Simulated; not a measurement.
`C[SiH](F)OCF` → `C[Si]F` + `OCF` at 700 K and 1 bar (silylene formation by 1,1-elimination).

Computed with an electronic-structure code on PBE0-D4/def2-TZVP structures; ΔE is electronic, products minus reactants. CBS: MP2 limit from def2 TZ/QZ plus the TZ coupled-cluster correction, frozen cores. This one scheme is used for every species. One conformer a species, not always the lowest.

```json
{"species": "`C[SiH](F)OCF`", "CCSD(T)/CBS energy (Eh)": "-643.67579", "H − E (kJ/mol)": "309.3", "S (J/(mol·K))": "504.3"}
{"species": "`C[Si]F`", "CCSD(T)/CBS energy (Eh)": "-428.74649", "H − E (kJ/mol)": "145.4", "S (J/(mol·K))": "354.0"}
{"species": "`OCF`", "CCSD(T)/CBS energy (Eh)": "-214.81254", "H − E (kJ/mol)": "157.9", "S (J/(mol·K))": "312.7"}
```

H − E and S are ideal-gas, rigid-rotor, harmonic terms from PBE0-D4/def2-TZVP, for one conformer and one mirror image of each species. 1 Eh = 2625.50 kJ/mol, R = 8.31446 J/(mol·K).

Q: By hand: ΔE, ΔH, ΔS and ΔG.

A: ΔE = (-428.74649) + (-214.81254) − (-643.67579) = 0.11676 Eh = 306.6 kJ/mol. Δ(H − E) = 145.4 + 157.9 − 309.3 = -6.0, so ΔH = 300.6 kJ/mol. ΔS = 354.0 + 312.7 − 504.3 = 162.4 J/(mol·K). ΔG = 300.6 − 700 × (162.4)/1000 = 186.9 kJ/mol.

Q: By hand: the equilibrium constant, and the temperature at which ΔG would vanish if ΔH and ΔS stayed fixed.

A: log₁₀ K = −ΔG/(RT ln 10) = -13.9. ΔG = 0 at ΔH/ΔS = 1851 K.

The number of gas molecules changes by +1, which sets the sign of ΔS. A doubt of 5 kJ/mol in ΔE shifts log₁₀ K by 0.4 here. Other conformers and mirror images would add mixing entropy, several J/(mol·K) or more a flexible species. Modes under 60 cm⁻¹, often nearly free rotors, make the harmonic entropy too high. These are equilibria of isolated gas molecules and say nothing of rates. Largest T1 diagnostic: 0.014 (customary marks: 0.02 for closed shells, 0.045 for open ones).

Wall times of runs on species here (6 to 12 atoms): PBE0-D4/def2-TZVP relaxation (3 runs), 6.5 to 44 s each; PBE0-D4/def2-TZVP vibrational analysis (3 runs), 24 s to 2.9 min each. They ran on 2 to 4 threads of Arm Neoverse N1 or Arm Neoverse V2 (where recorded). Some hosts were shared, so the times are rough. The program was a development build.
